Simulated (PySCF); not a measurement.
Isomers of C5H12OSSi2, one GFN2-xTB conformer each. Single-point energies are computed at PBE0/pcSseg-1 (PySCF, gas phase, no added dispersion term), electronic only.

**Question.** Rank them by PBE0/pcSseg-1 energy, lowest first (kcal/mol).
A. `[CH3:1][SiH2:2][CH2:3][C:4]#[C:5][Si@@H:6]([OH:7])[S:8][CH3:9]` with C1–Si2–C3–C4 60°, C5–Si6–O7–H 86°, C5–Si6–S8–C9 57°
B. `[CH3:1][CH:2]([CH3:3])[S:4][Si@H:5]([OH:6])[C:7]#[C:8][SiH3:9]` with C1–C2–S4–Si5 -154°, C2–S4–Si5–O6 173°, S4–Si5–O6–H -34°
C. `[CH3:1][C:2](=[O:3])[C@@H:4]1[CH2:5][C@:6]1([SiH3:7])[S:8][SiH3:9]` with C1–C2–C4–C5 -163°, C5–C6–S8–Si9 18°

**Answer.** A (0.0), B (5.5), C (32.4).

As drawn, the lowest has a C≡C bond, an O–H bond and an Si–O bond, which the highest lacks; the highest has a three-membered ring and a C=O bond, which the lowest lacks. GFN2-xTB itself gives, in the same order: 5.9, 0.0, 6.8. GFN2-xTB puts CC(C)S[Si@H](O)C#C[SiH3] lowest instead; measured from each level's own lowest isomer, the values differ by up to 25.6 kcal/mol (CC(=O)[C@@H]1C[C@]1([SiH3])S[SiH3]: 6.8 against 32.4).

**Question.** Which frontier levels, dipoles and rotational constants go with these structures?

**Answer.** 
```csv
SMILES,"HOMO (eV, PBE0/pcSseg-1)",LUMO (eV),dipole (D),"A, B, C (MHz)"
C[SiH2]CC#C[Si@@H](O)SC,-6.72,-0.40,2.85,"1436, 503.2, 413.7"
CC(C)S[Si@H](O)C#C[SiH3],-6.89,-0.95,2.06,"1025, 574.5, 414.2"
CC(=O)[C@@H]1C[C@]1([SiH3])S[SiH3],-6.62,-0.62,2.69,"1014, 964.5, 598.6"
```

Time and hardware: 3 timed runs behind this (PBE0/pcSseg-1 NMR shielding; inputs of 21 atoms) took 1.9 to 2.5 min of wall time each, on one thread of various Arm Neoverse and Intel Xeon processors. The hosts were shared with other jobs.
